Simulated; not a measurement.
Input (RI-MP2/def2-TZVPPD):
A basis named .json is the Basis Set Exchange file of that set.

Input:
```yaml
crystal:
  periodic: [false, false, false]
  atoms:
    - {symbol: Re, position_ang: [-0.00000000, -0.00000000, -0.40844463]}
    - {symbol: Cl, position_ang: [0.00000000, 0.00000000, 1.80196162]}
basis:
  gaussian:
    orbitals: def2-TZVPPD.json
    fitting: {mean_field: def2-universal-jkfit, correlation: def2-TZVPPD-RIFIT.json}
total_charge: -1
magnetization: {spin_polarized: true, initial_magnetization: 5}
correlation: {method: mp2, electrons: outside_noble_gas}
```

End of the output:

```
integrals: 0.04 GiB planned
355 factors; integrals over basis functions are off by at most 1.4e0 eV
332 factors; integrals over basis functions are off by at most 1.8e0 eV
mean field: 0.21 GiB planned
mean field evaluation 1: about -14611.9854 eV, gradient 1.9e1 eV
mean field evaluation 2: about -14614.5184 eV, gradient 1.2e1 eV
mean field evaluation 4: about -14615.3688 eV, gradient 1.4e0 eV
mean field evaluation 8: about -14615.4085 eV, gradient 2.4e-6 eV
mean field evaluation 16: about -14615.3740 eV, gradient 4.9e-1 eV
mean field evaluation 32: about -14614.1207 eV, gradient 1.1e0 eV
mean field -14615.40845755 eV, -537.1063541351 hartree, gradient 2.4e-6 eV, S^2 8.856230; 5 other end points of the search recorded, 0 dependent functions left out
9 core orbitals not correlated
reference -14615.40845755 eV, -537.1063541351 hartree; 10, 5 occupied and 91, 96 virtual orbitals, 332 factors
second order -9.62367643 eV of doubles, -0.00000000 eV of singles
Total energy: -14625.03213397 eV, -537.4600177207 hartree
```

This state (charge -1, sextet) is run at the relaxed geometry of the species with charge 0 and multiplicity 5.

The determinant is spin-contaminated: <S^2> is 8.86 against 8.75 for a pure state.
